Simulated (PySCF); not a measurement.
Job file and geometry (Å, from GFN2-xTB) of an NMR shielding run on SMILES CC[C@@H]1BC=C[C@@H](C)[Se]1, C$_{7}$H$_{13}$BSe, GIAO PBE0/pcSseg-1 NMR shielding, non-relativistic, gas phase (PySCF 2.14.0, density-fitted response routines); density fitting, a coarse starting grid and PySCF grid level 2 are the driver's defaults:

```
$ OMP_NUM_THREADS=1 python probes_run.py task.json out

{"job": {"kind": "nmr", "xc": "PBE0", "basis": "pcSseg-1"}, "charge": 0, "multiplicity": 1}
C     -3.044375     0.988179    -0.696448
C     -2.240473     0.011224     0.150870
C     -0.982574    -0.488427    -0.565168
B     -0.297230    -1.767163     0.068039
C      1.221365    -1.961321    -0.020882
C      2.093731    -0.956814     0.138160
C      1.672953     0.416982     0.510178
C      2.818697     1.410426     0.557581
Se     0.305445     1.020155    -0.836347
H     -2.411831     1.819699    -1.010308
H     -3.884055     1.387112    -0.132108
H     -3.427871     0.495190    -1.587554
H     -2.863546    -0.850416     0.402990
H     -1.950566     0.491918     1.088363
H     -1.260645    -0.754221    -1.594036
H     -0.986342    -2.575154     0.564745
H      1.624702    -2.946497    -0.224961
H      3.160424    -1.108254     0.017954
H      1.124019     0.415113     1.458062
H      3.323551     1.453495    -0.406151
H      3.539890     1.110482     1.317372
H      2.454323     2.407677     0.798798
```

Problem. Write the output of this run.

Solution. 
```
coarse grid: 80912 points
cycle   1  E = -2699.9353187880  dE = -8.403e-02  |g| = 7.831e-01  |ddm| = 4.284e+00
cycle   2  E = -2699.9268467211  dE =  8.472e-03  |g| = 6.224e-01  |ddm| = 8.658e-01
cycle   3  E = -2699.9894346936  dE = -6.259e-02  |g| = 1.925e-01  |ddm| = 6.306e-01
cycle   4  E = -2699.9979392221  dE = -8.505e-03  |g| = 7.670e-02  |ddm| = 2.538e-01
cycle   5  E = -2699.9995019625  dE = -1.563e-03  |g| = 1.383e-02  |ddm| = 8.011e-02
cycle   6  E = -2699.9995537528  dE = -5.179e-05  |g| = 4.813e-03  |ddm| = 2.270e-02
cycle   7  E = -2699.9995595889  dE = -5.836e-06  |g| = 1.240e-03  |ddm| = 6.119e-03
final grid: 172576 points
cycle   8  E = -2699.9994418527  dE = -5.475e-08  |g| = 1.556e-03  |ddm| = 4.552e-03
cycle   9  E = -2699.9994412682  dE =  5.846e-07  |g| = 2.189e-03  |ddm| = 3.189e-03
cycle  10  E = -2699.9994423679  dE = -1.100e-06  |g| = 2.186e-04  |ddm| = 2.031e-03
cycle  11  E = -2699.9994423808  dE = -1.295e-08  |g| = 3.986e-05  |ddm| = 2.427e-04
cycle  12  E = -2699.9994423812  dE = -3.715e-10  |g| = 1.532e-05  |ddm| = 5.344e-05
converged SCF energy = -2699.9994423812

GIAO shielding tensors (ppm)
atom      isotropic    diamagn.    paramagn.     s11        s22        s33       span
  0 C      165.181     246.725     -81.545    151.000    157.337    187.205     36.206
  1 C      153.415     246.325     -92.910    131.778    154.584    173.883     42.106
  2 C      127.958     252.974    -125.017     99.974    136.458    147.441     47.468
  3 B       32.462     189.001    -156.540    -21.444     -2.887    121.717    143.161
  4 C       40.927     257.563    -216.636    -80.046     40.335    162.493    242.539
  5 C       19.365     256.370    -237.006    -89.167      9.937    137.324    226.491
  6 C      144.341     250.242    -105.902    120.779    148.528    163.714     42.935
  7 C      166.314     245.893     -79.579    150.423    160.847    187.671     37.248
  8 Se    1516.762    3000.720   -1483.957   1105.001   1599.506   1845.780    740.779
  9 H       29.906      30.788      -0.882     23.646     32.512     33.562      9.916
 10 H       30.302      27.391       2.911     25.768     26.835     38.304     12.537
 11 H       30.590      29.072       1.518     26.945     28.025     36.801      9.856
 12 H       29.501      30.570      -1.069     23.790     27.703     37.009     13.219
 13 H       29.971      31.851      -1.880     25.394     30.016     34.503      9.109
 14 H       28.652      33.430      -4.779     23.018     27.342     35.594     12.576
 15 H       24.798      30.508      -5.709     20.849     25.229     28.318      7.469
 16 H       24.706      29.505      -4.799     22.768     24.116     27.233      4.466
 17 H       24.562      31.874      -7.312     21.249     23.999     28.438      7.189
 18 H       28.370      33.667      -5.296     23.404     26.677     35.029     11.625
 19 H       30.372      30.267       0.106     25.992     28.744     36.381     10.389
 20 H       29.983      28.354       1.629     25.150     26.833     37.966     12.816
 21 H       30.137      29.663       0.475     24.232     29.227     36.953     12.721
```

Relativistic effects, spin–orbit coupling among them, are left out; they matter for Se and for the light atoms bonded to it.

Size and cost of the density-fitted run: 242 basis functions, 2.1 min wall time on 1 thread of an Arm Neoverse N1, shared host; peak memory 1.1 GiB.
